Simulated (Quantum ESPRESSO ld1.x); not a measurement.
Problem. These are the eigenvalues of the occupied orbitals of an atom or ion with whole-number occupations (Ry). Method: scalar-relativistic Kohn-Sham, revPBE, spin-unpolarised, spherical densities, point nucleus; computed with ld1.x of Quantum ESPRESSO 7.5.

orbital  eigenvalue
1s         -9983.99
2s         -1913.31
2p         -1548.29
3s         -492.624
3p         -392.903
3d         -315.448
4s         -129.999
4p         -97.5556
4d         -68.0616
4f         -37.8554
5s         -29.5774
5p         -19.2681
5d         -9.29107
6s         -4.13571
6p         -1.77249
5f         -0.29686
7s         -0.28661

Which element is it, and in what charge state? The configuration may be excited.

Solution. Z = 98, californium, charge 0: Cf in [Rn] 5f10 7s2. The list shows which subshells hold electrons but not how many an open one holds; the 1s level, -4992 hartree, gives Z - s = 99.9 by -(Z - s)^2/2, which with screening and relativity narrows Z to a few neighbours, and the depths of the outer levels then fix element, charge and occupations together.

The calculation behind this took 0.91 s (wall time) on one thread of Intel Xeon at 2.6 GHz. The host was shared with other jobs.
